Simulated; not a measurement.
# Abstraction of Cl: Si(CH3)(SiH3)Cl2 + Si2H3Cl2 → Si(CH3)(SiH3)Cl + Si2H3Cl3

Species: Si(CH3)(SiH3)Cl2, singlet; Si2H3Cl2 `Cl[SiH][SiH2]Cl`, doublet; Si(CH3)(SiH3)Cl, doublet; Si2H3Cl3 `Cl[SiH2][SiH](Cl)Cl`, singlet. A radical takes Cl: the energy is the difference in strength between two Si–Cl bonds in different surroundings.

Shapes, held fixed at every level: PBE0-D4/def2-TZVP. Flexible molecules stand in one conformer, not always the lowest. Programs: an electronic-structure code. The zero-point and thermal change to 298 K, harmonic and unscaled (PBE0-D4/def2-TZVP), is +1.1 kJ/mol.

Problem. Estimate ΔH(298 K) of this reaction.

Solution. The highest level, CCSD(T)/CBS estimate, gives ΔH(298 K) = +12.2 kJ/mol; the levels span +11.5 to +14.1. The column of differences is taken from that level and isn't an error. No measured value is set beside it here. Open shells run unrestricted. The CBS estimate extrapolates MP2 from def2-TZVPP and def2-QZVPP and adds CCSD(T) − MP2 in the triple-zeta set, cores frozen.

```
               level                    kind  ΔH(298 K) (kJ/mol)  less CCSD(T)/CBS estimate
    SPW92/def2-TZVPP                     LDA               +12.4                       +0.2
 B3LYP-D4/def2-TZVPP           global hybrid               +11.7                       -0.5
 BHLYP-D4/def2-TZVPP           global hybrid               +12.6                       +0.4
  PBE0-D4/def2-TZVPP           global hybrid               +11.7                       -0.5
  wB97X-V/def2-TZVPP  range-separated hybrid               +12.4                       +0.2
   B2PLYP/def2-TZVPP           double hybrid               +11.5                       -0.7
       CCSD/def2-SVP   coupled cluster or CI               +14.1                       +1.9
CCSD(T)/CBS estimate   coupled cluster or CI               +12.2                        0.0
```

Run times: 31 of the runs behind this (inputs of 7 to 11 atoms) took 0.8 s to 3.2 min of wall time each (median 4.8 s), on 4 threads of Arm Neoverse V2 or Intel Xeon Platinum 8581C (where recorded). Among them: PBE0-D4/def2-TZVPP single point (4 runs), 2.5 to 6.5 s each; BHLYP-D4/def2-TZVPP single point (4 runs), 2.4 to 7 s each; B3LYP-D4/def2-TZVPP single point (4 runs), 2.8 to 7.5 s each; PBE0-D4/def2-TZVP vibrational analysis (4 runs), 53 s to 3.2 min each. This isn't a like-for-like benchmark. Some hosts were shared with other jobs. The program was a development build.
